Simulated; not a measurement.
`FCOC(F)(F)F` + `N#CO` → `N#COCF` + `OC(F)(F)F`  (substitution at a C–O bond)

Gas-phase electronic energies from the program, PBE0-D4/def2-TZVP geometries. CBS: MP2 limit from def2 TZ/QZ plus the TZ coupled-cluster correction, frozen cores. This one scheme is used for every species. DFT in def2-TZVPP. One conformer a species, not always the lowest.

```csv
species,r2SCAN energy (Eh)
`FCOC(F)(F)F`,-552.02499
`N#CO`,-168.62240
`N#COCF`,-307.15729
`OC(F)(F)F`,-413.49038
```

Work out ΔE.

ΔE = (-307.15729) + (-413.49038) − (-552.02499) − (-168.62240) = -0.00028 Eh = -0.2 kcal/mol. CCSD(T)/CBS gives -0.3 kcal/mol.

Largest T1 diagnostic among the species: 0.014.

Wall times of runs on species here: PBE0-D4/def2-TZVP vibrational analysis (3 runs), 22 s to 2.3 min each. They ran on 2 to 4 threads of AMD EPYC 7R13 or Arm Neoverse V1 (where recorded). Some shared hosts; development build.
